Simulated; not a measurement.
Results of a calculation; reference values are marked as such.
Exchange energies: the exact (Fock) value of the Kohn-Sham orbitals and density-functional approximations, as 100 (|E| - |E exact|)/|E exact|, negative where the magnitude is too small. Species: K+ [Ar]; Re [Xe] 4f14 5d5 6s2. Code: a radial shooting solver on a logarithmic mesh with Libxc functionals. Model: non-relativistic Kohn-Sham, PBE, spin-polarised, spherical densities, point nucleus. Every spin shell is full or empty, so the densities are truly spherical. Functionals are evaluated on that one density, not self-consistently.

functional	K+	Re
exact (hartree)	-32.5514	-309.923
LDA	-7.52	-3.81
B88	-0.04	+0.18
PBEsol	-3.35	-1.74
revPBE	-0.20	-0.15
RPBE	-0.08	-0.11
PW91	-0.14	+0.16
PW86	+0.38	-0.25
OPTX	+0.11	+1.92
WC	-1.51	-0.53
EV93	+0.88	-0.38
APBE	+0.52	+0.37
revTPSS	-0.55	-0.81
MS2	+0.01	-0.56
TASK	-2.91	-1.82

Cost: of two timed runs behind this, the shorter took 0.3 s of wall time and the longer 0.67 s, on one thread (processor not recorded).
